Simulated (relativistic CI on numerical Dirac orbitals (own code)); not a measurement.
**Energy levels of Rg⁷⁺**

Computed by Dirac-Coulomb-Breit CI, orbitals from a KLI potential per configuration, model QED, unscaled Slater integrals (own radial code, finite nucleus).

CI space (outside the closed core [Xe] 4f14 5d10): 5f¹⁴6s²6p⁶6d⁴, 5f¹⁴6s²6p⁶6d³7s, 5f¹⁴6s²6p⁶6d³6f, 5f¹⁴6s²6p⁶6d²7s7p, 5f¹⁴6s²6p⁶6d³7p, 5f¹⁴6s²6p⁵6d⁵, 5f¹⁴6s²6p⁶6d²6f7s, 5f¹⁴6s²6p⁶6d³6g, 5f¹⁴6s²6p⁶6d³7d, 5f¹⁴6s²6p⁶6d³8s, 5f¹⁴6s²6p⁶6d³8p, 5f¹⁴6s²6p⁶6d³7f, 5f¹⁴6s²6p⁶6d²5g7p, 5f¹³6s²6p⁶6d⁵, 5f¹⁴6s²6p⁶6d³9p, 5f¹⁴6s²6p⁵6d⁴7s, 5f¹⁴6s²6p⁶6d²6g7p, 5f¹³6s²6p⁶6d⁴7s, 5f¹⁴6s6p⁶6d⁴6f, 5f¹⁴6s²6p⁶6d²7s², 5f¹⁴6s²6p⁶6d6f7s², 5f¹⁴6s²6p⁶6d7s²7p, 5f¹⁴6s²6p⁶6d6g7s², 5f¹⁴6s²6p⁶6d7s²7d, 5f¹⁴6s²6p⁶6d²6f², 5f¹⁴6s²6p⁶6d6f²7s, 5f¹⁴6s²6p⁶6d6f³, 5f¹⁴6s²6p⁶6d6f²7p, 5f¹⁴6s²6p⁶6d6f²6g, 5f¹⁴6s²6p⁶6d6f²7d, 5f¹⁴6s²6p⁶6d²7p², 5f¹⁴6s²6p⁶6d7s7p², 5f¹⁴6s²6p⁶6d6f7p², 5f¹⁴6s²6p⁶6d7p³, 5f¹⁴6s²6p⁶6d6g7p², 5f¹⁴6s²6p⁶6d7p²7d. Double excitations out of closed p, d and f shells are left out; levels of such configurations are missing from the list, as are those of other unlisted configurations, and high levels can miss mixing partners. These lack a partner that the ground configuration has and come out too high: 5f¹⁴6s²6p⁶6d³8s, 5f¹⁴6s²6p⁶6d³8p, 5f¹⁴6s²6p⁶6d³7f, 5f¹⁴6s²6p⁶6d³9p, 5f¹⁴6s²6p⁵6d⁴7s.

The lowest level is 5f¹⁴6s²6p⁶6d⁴ ³P0, with 55 % of that term; Hund's rules for 5f¹⁴6s²6p⁶6d⁴ give ⁵D with J = 0, of which the calculation keeps J, while another term leads.

```tsv
No.	Configuration	Term	J	E (cm⁻¹)	%	Next component (%)	Landé g	jj configuration (%)
1	5f¹⁴6s²6p⁶6d⁴	³P	0	0.0	55	35 ⁵D		6d3/2^4 (94)
2	5f¹⁴6s²6p⁶6d⁴	⁵D	1	21315.1	66	33 ³P	1.500	6d3/2^3 6d5/2 (95)
3	5f¹⁴6s²6p⁶6d⁴	⁵D	2	32411.5	63	11 ³F	1.335	6d3/2^3 6d5/2 (72)
4	5f¹⁴6s²6p⁶6d⁴	³F	4	35358.7	32	20 ³H	1.132	6d3/2^3 6d5/2 (93)
5	5f¹⁴6s²6p⁶6d⁴	⁵D	3	37257.0	43	25 ³F	1.250	6d3/2^3 6d5/2 (75)
6	5f¹⁴6s²6p⁶6d⁴	⁵D	0	52172.6	61	21 ³P		6d3/2^2 6d5/2^2 (91)
7	5f¹⁴6s²6p⁶6d⁴	³F	2	55431.6	33	27 ⁵D	1.074	6d3/2^2 6d5/2^2 (77)
8	5f¹⁴6s²6p⁶6d⁴	³H	4	56194.2	41	41 ⁵D	1.147	6d3/2^2 6d5/2^2 (90)
9	5f¹⁴6s²6p⁶6d⁴	³G	3	58088.8	46	38 ⁵D	1.077	6d3/2^2 6d5/2^2 (75)
10	5f¹⁴6s²6p⁶6d⁴	³P	1	62059.7	49	25 ³D	1.233	6d3/2^2 6d5/2^2 (83)
11	5f¹⁴6s²6p⁶6d⁴	³H	5	63613.0	69	30 ³G	1.083	6d3/2^2 6d5/2^2 (99)
12	5f¹⁴6s²6p⁶6d⁴	³H	6	67586.4	56	43 ¹I	1.094	6d3/2^2 6d5/2^2 (97)
13	5f¹⁴6s²6p⁶6d⁴	³D	2	68863.5	38	34 ³P	1.179	6d3/2^2 6d5/2^2 (85)
14	5f¹⁴6s²6p⁶6d⁴	³F	3	70349.7	43	32 ³D	1.133	6d3/2^2 6d5/2^2 (87)
15	5f¹⁴6s²6p⁶6d⁴	³G	4	70774.7	60	33 ¹G	1.033	6d3/2^2 6d5/2^2 (94)
16	5f¹⁴6s²6p⁶6d⁴	³F	2	79581.9	43	26 ³P	0.999	6d3/2^2 6d5/2^2 (76)
17	5f¹⁴6s²6p⁶6d⁴	³F	4	82961.3	45	29 ⁵D	1.229	6d3/2 6d5/2^3 (50)
18	5f¹⁴6s²6p⁶6d⁴	³F	3	88593.4	43	21 ³G	1.128	6d3/2 6d5/2^3 (89)
19	5f¹⁴6s²6p⁶6d⁴	³D	1	91575.5	42	22 5f¹⁴6s²6p⁶6d³7s ⁵F	0.637	6d3/2 6d5/2^3 (61)
20	5f¹⁴6s²6p⁶6d⁴	³F	4	92858.0	39	37 ¹G	1.109	6d3/2^2 6d5/2^2 (57)
21	5f¹⁴6s²6p⁶6d⁴	³P	2	92992.0	48	17 ¹D	1.292	6d3/2^2 6d5/2^2 (58)
22	5f¹⁴6s²6p⁶6d⁴	³G	5	94736.4	67	30 ³H	1.149	6d3/2 6d5/2^3 (97)
23	5f¹⁴6s²6p⁶6d³7s	⁵F	1	96525.2	49	27 5f¹⁴6s²6p⁶6d⁴ ³D	0.369	6d3/2^3 7s (55)
24	5f¹⁴6s²6p⁶6d⁴	¹I	6	97619.0	56	43 ³H	1.072	6d3/2 6d5/2^3 (97)
25	5f¹⁴6s²6p⁶6d⁴	³P	0	98171.5	47	46 ¹S		6d3/2 6d5/2^3 (63)
26	5f¹⁴6s²6p⁶6d⁴	³F	2	101277.7	56	31 ³P	0.999	6d3/2 6d5/2^3 (62)
27	5f¹⁴6s²6p⁶6d³7s	⁵F	2	102429.3	52	16 ³D	1.086	6d3/2^3 7s (60)
28	5f¹⁴6s²6p⁶6d⁴	¹F	3	103507.2	42	31 ³D	1.089	6d3/2 6d5/2^3 (90)
29	5f¹⁴6s²6p⁶6d⁴	³P	1	114435.9	81	8 5f¹⁴6s²6p⁶6d³7s ³P	1.462	6d3/2 6d5/2^3 (85)
30	5f¹⁴6s²6p⁶6d⁴	³F	3	116230.3	67	20 ¹F	1.076	6d3/2 6d5/2^3 (91)
31	5f¹⁴6s²6p⁶6d⁴	¹G	4	117702.0	66	18 ³F	1.043	6d3/2 6d5/2^3 (80)
32	5f¹⁴6s²6p⁶6d³7s	⁵F	3	118309.9	82	7 ³D	1.230	6d3/2^2 6d5/2 7s (86)
33	5f¹⁴6s²6p⁶6d⁴	¹S	0	118863.1	55	38 ³P		6d3/2^2 6d5/2^2 (52)
34	5f¹⁴6s²6p⁶6d⁴	¹D	2	119232.8	51	22 ³P	1.083	6d3/2 6d5/2^3 (46)
35	5f¹⁴6s²6p⁶6d³7s	⁵P	2	123313.4	30	29 ⁵F	1.361	6d3/2^2 6d5/2 7s (75)
36	5f¹⁴6s²6p⁶6d⁴	³F	4	126693.5	33	22 5f¹⁴6s²6p⁶6d³7s ⁵F	1.187	6d5/2^4 (54)
37	5f¹⁴6s²6p⁶6d³7s	⁵P	1	127612.5	59	26 ³P	1.970	6d3/2^2 6d5/2 7s (87)
38	5f¹⁴6s²6p⁶6d³7s	⁵F	4	128698.6	40	16 5f¹⁴6s²6p⁶6d⁴ ³F	1.210	6d3/2^2 6d5/2 7s (43)
39	5f¹⁴6s²6p⁶6d³7s	³G	5	132729.2	40	35 ⁵F	1.230	6d3/2^2 6d5/2 7s (82)
40	5f¹⁴6s²6p⁶6d³7s	³F	2	135195.1	49	18 ⁵P	1.037	6d3/2^2 6d5/2 7s (73)
41	5f¹⁴6s²6p⁶6d³7s	³G	3	139937.2	57	27 ³F	0.926	6d3/2^2 6d5/2 7s (88)
42	5f¹⁴6s²6p⁶6d³7s	³H	4	141366.3	51	16 ¹G	0.955	6d3/2^2 6d5/2 7s (84)
43	5f¹⁴6s²6p⁶6d⁴	¹D	2	141525.4	49	14 ³F	0.997	6d5/2^4 (39)
44	5f¹⁴6s²6p⁶6d³7s	¹P	1	142266.0	30	21 ³D	1.031	6d3/2^2 6d5/2 7s (68)
45	5f¹⁴6s²6p⁶6d³7s	³P	0	144262.5	90	5 5f¹⁴6s²6p⁶6d⁴ ³P		6d3/2^2 6d5/2 7s (81)
46	5f¹⁴6s²6p⁶6d³7s	⁵P	3	146360.4	73	14 ³D	1.526	6d3/2^2 6d5/2 7s (56)
47	5f¹⁴6s²6p⁶6d³7s	⁵F	5	156085.1	45	44 ³H	1.197	6d3/2 6d5/2^2 7s (76)
48	5f¹⁴6s²6p⁶6d³7s	³G	4	156590.7	31	26 ⁵F	1.140	6d3/2 6d5/2^2 7s (63)
49	5f¹⁴6s²6p⁶6d³7s	³F	2	161281.5	25	21 ⁵P	1.219	6d3/2^2 6d5/2 7s (48)
50	5f¹⁴6s²6p⁶6d³7s	³F	3	163005.2	50	21 ³G	1.071	6d3/2 6d5/2^2 7s (84)
51	5f¹⁴6s²6p⁶6d⁴	¹S	0	163190.6	60	19 5f¹⁴6s²6p⁶6d³7s ³P		6d5/2^4 (52)
52	5f¹⁴6s²6p⁶6d³7s	³P	1	163750.7	51	26 ⁵P	1.650	6d3/2 6d5/2^2 7s (86)
53	5f¹⁴6s²6p⁶6d³7s	³D	2	165167.1	35	32 ³F	1.101	6d3/2 6d5/2^2 7s (62)
54	5f¹⁴6s²6p⁶6d³7s	³H	6	168437.7	99		1.166	6d3/2 6d5/2^2 7s (99)
55	5f¹⁴6s²6p⁶6d³7s	³F	4	169170.4	48	33 ³H	1.062	6d3/2 6d5/2^2 7s (97)
56	5f¹⁴6s²6p⁶6d³7s	³F	3	172240.8	49	30 ³D	1.191	6d3/2 6d5/2^2 7s (69)
57	5f¹⁴6s²6p⁶6d³7s	³P	1	174561.3	50	38 ³D	1.015	6d3/2 6d5/2^2 7s (79)
58	5f¹⁴6s²6p⁶6d³7s	³D	3	175467.3	57	36 ³F	1.247	6d3/2 6d5/2^2 7s (91)
59	5f¹⁴6s²6p⁶6d³7s	¹H	5	177063.6	54	35 ³H	1.043	6d3/2 6d5/2^2 7s (89)
60	5f¹⁴6s²6p⁶6d³7s	³P	2	178876.2	27	25 ³D	1.154	6d3/2 6d5/2^2 7s (75)
61	5f¹⁴6s²6p⁶6d³7s	³F	4	179292.8	77	11 ¹G	1.204	6d3/2 6d5/2^2 7s (93)
62	5f¹⁴6s²6p⁶6d³7s	³P	0	180747.1	75	15 5f¹⁴6s²6p⁶6d⁴ ³P		6d3/2 6d5/2^2 7s (68)
63	5f¹⁴6s²6p⁶6d³7p	⁵G°	2	183292.5	38	37 ³F°	0.661	6d3/2^3 7p1/2 (93)
64	5f¹⁴6s²6p⁶6d³7s	³P	2	184729.8	28	25 ¹D	1.095	6d3/2 6d5/2^2 7s (76)
65	5f¹⁴6s²6p⁶6d³7s	¹F	3	189457.7	65	11 ³D	1.058	6d3/2 6d5/2^2 7s (77)
66	5f¹⁴6s²6p⁶6d³7s	³G	5	190945.6	51	29 ¹H	1.162	6d5/2^3 7s (79)
67	5f¹⁴6s²6p⁶6d³7p	³D°	1	192675.3	43	27 ⁵F°	0.622	6d3/2^3 7p1/2 (88)
68	5f¹⁴6s²6p⁶6d³7s	³P	2	192896.9	45	23 ³D	1.285	6d3/2 6d5/2^2 7s (58)
69	5f¹⁴6s²6p⁶6d³7s	³D	1	195715.9	59	25 ¹P	0.774	6d3/2 6d5/2^2 7s (86)
70	5f¹⁴6s²6p⁶6d³7s	³F	4	201453.4	39	34 ¹G	1.095	6d5/2^3 7s (94)
```

Energies count from the lowest computed level; ° marks odd parity. Filled j subshells are mostly left out of the jj labels.

The mean weight of the leading LS term, summed over parents, in these 70 levels is 51 %, and that of the leading jj configuration (from the same eigenvectors) 77 %, so jj coupling describes them better and the LS labels are nominal.

At this charge configurations can still be misplaced by up to about 7 % of their energy. Terms inside the open d or f shell come out 10 to 20 % too wide with unscaled integrals. Levels and lines within the n = 5 or 6 shells can be off by up to 10 % or somewhat more, and those that change n by about 2 %, since core polarisation is missing.

LS names give the leading component of a level, which can be under half, so a name can repeat, a term be missing and a line seem to break the LS rules.

Run time: the calculation behind this took 24 s of wall time on one thread of Arm Neoverse N1. The host was shared, so the time is rough.
